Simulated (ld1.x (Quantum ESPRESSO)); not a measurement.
# How hard is this Ag PAW potential?

| Quantity | Value |
| --- | --- |
| Element | silver |
| Generator | ld1.x (Quantum ESPRESSO) 7.5 |
| Type | PAW |
| Functional | PBE |
| Relativity | scalar-relativistic |
| Frozen core | [Kr] |
| Valence charge | 11 |
| Reference configuration | 4d10 5s0.5 5p0 (charge +0.5) |
| Partial waves | 5s (bound): rcut 1.70, rcutus 2.35 bohr; 5s channel at 0.85 Ry: rcut 1.70, rcutus 2.35 bohr; 5p (bound, empty): rcut 2.25, rcutus 3.15 bohr; 5p channel at 0.2 Ry: rcut 2.25, rcutus 3.15 bohr; 4d (bound): rcut 1.05, rcutus 1.40 bohr; 4d channel at 0.05 Ry: rcut 1.05, rcutus 1.40 bohr |
| Local potential | all-electron potential smoothed inside 1.30 bohr (lloc = -1) |
| Core correction | a·sin(br)/r model core, default radius (ld1.x builds one for every PAW set, though the input has nlcc=.false.) |
| Augmentation charge | BESSEL, radius 0.90 bohr |

The pseudo-atom Hamiltonian at the reference potential is diagonalised in spherical Bessel functions j_l(qr) that vanish at 20 bohr, with q² up to the cutoff. All-electron valence levels (Ry): 5s -0.5671, 5p -0.2458, 4d -0.8355.

Question: How do the lowest levels (Ry) of each channel move with the cutoff, and are there ghosts?

Answer:

| cutoff (Ry) | s #1 | s #2 | s #3 | p #1 | p #2 | p #3 | d #1 | f #1 | f #2 | Σ f·Δε (mRy) |
| --- | --- | --- | --- | --- | --- | --- | --- | --- | --- | --- |
| 8 | -1.3661 | -0.5663 | -0.0953 | -0.2458 | -0.0367 | 0.0768 | -0.0683 | 0.0352 | 0.1467 | 7672.5 |
| 15 | -10.2554 | -0.5670 | -0.0954 | -0.2458 | -0.0367 | 0.0767 | -0.2041 | 0.0352 | 0.1467 | 6314.5 |
| 21 | -14.3046 | -0.5670 | -0.0954 | -1.7579 | -0.2458 | -0.0367 | -0.4901 | 0.0352 | 0.1467 | 3454.1 |
| 35 | -16.3459 | -0.5671 | -0.0954 | -5.2001 | -0.2458 | -0.0367 | -0.7803 | 0.0352 | 0.1467 | 552.7 |
| 50 | -16.7119 | -0.5671 | -0.0954 | -5.8888 | -0.2458 | -0.0367 | -0.8334 | 0.0352 | 0.1467 | 22.1 |
| 70 | -16.7640 | -0.5671 | -0.0954 | -6.0404 | -0.2458 | -0.0367 | -0.8349 | 0.0352 | 0.1467 | 6.8 |
| 90 | -16.7685 | -0.5671 | -0.0954 | -6.0567 | -0.2458 | -0.0367 | -0.8354 | 0.0352 | 0.1467 | 1.5 |
| 120 | -16.7692 | -0.5671 | -0.0954 | -6.0589 | -0.2458 | -0.0367 | -0.8355 | 0.0352 | 0.1467 | 0.7 |
| 400 | -16.7692 | -0.5671 | -0.0954 | -6.0589 | -0.2458 | -0.0367 | -0.8356 | 0.0352 | 0.1467 | 0.0 |

Result: ghost states, extra bound levels that the all-electron valence spectrum of the same l lacks: s at -228.2 eV, p at -82.4 eV (a true bound ghost makes a file unfit for plane-wave use); 10 mRy is reached at 55 Ry and 1 mRy at 100 Ry.

Test run stopped at test 3 of 7 (negative rho).

The calculation behind this took 1.3 s on one thread (processor not recorded).
